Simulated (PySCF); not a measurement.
## Telling isomers of C$_{5}$H$_{11}$ClSi apart by NMR

All values are calculated (PySCF 2.14.0 with density-fitted response routines): GIAO PBE0/pcSseg-1 shieldings, structure optimised with GFN2-xTB. No relativistic terms, one averaged value for each set of equivalent atoms, isolated molecule, one conformer.

δ = σ(ref) − σ, references computed at the same level: ¹H and ¹³C against TMS. Where no couplings were computed, multiplicities follow the n + 1 count of equivalent neighbours, and m marks all less simple cases (inequivalent or close neighbours, rings, F or P nearby). Shifts are as computed. Against solution values, carbons near 30 ppm lie about +3 ppm off and those near 130 ppm about +5 ppm; carbons on Cl a further +6 ppm. Of 1309 compounds with measured shifts, 239 miss one by over three times the rms of a fit or turn the order of signals round; such compounds aren't used in these exercises. Carbons bonded to Cl come out too deshielded.

(1) Tabulate the signals of `C=C(Cl)[SiH2]C(C)C`, `[SiH3]C/C=C/CCCl` and their relative energies.

(2) What is the quickest way to tell C=C(Cl)[SiH2]C(C)C from [SiH3]C/C=C/CCCl?

## Answers

(1) 
| SMILES | carbon types | δC | δH | E rel. (kcal/mol) |
| --- | --- | --- | --- | --- |
| C=C(Cl)[SiH2]C(C)C | 1×C 1×CH 1×CH2 2×CH3 | 153.5, 136.3, 20.4, 15.4 | 6.31 (br s, 1H), 6.06 (br s, 1H), 4.23 (d, 2H), 1.47 (m, 1H), 1.13 (d, 6H) | 0.0 |
| [SiH3]C/C=C/CCCl | 2×CH 3×CH2 | 138.8, 132.3, 49.7, 43.6, 18.9 | 5.94 (m, 1H), 5.47 (m, 1H), 3.81 (t, 3H), 3.37 (t, 2H), 2.45 (m, 2H), 1.73 (m, 2H) | 3.3 |

Energies are electronic energies at PBE0/pcSseg-1 on these geometries, without zero-point or thermal terms, each for the one conformer computed, which needn't be the lowest.

(2) Count the carbon signals: 4 against 5. The first has a fully substituted alkene carbon (C) at 153.5 ppm, the second an alkene CH at 138.8 ppm.

Cost: of two timed runs behind this (PBE0/pcSseg-1 NMR shielding; inputs of 18 atoms), the shorter took 34 s of wall time and the longer 57 s, on one thread of Arm Neoverse N1 or Arm Neoverse V2. The hosts were shared with other jobs.
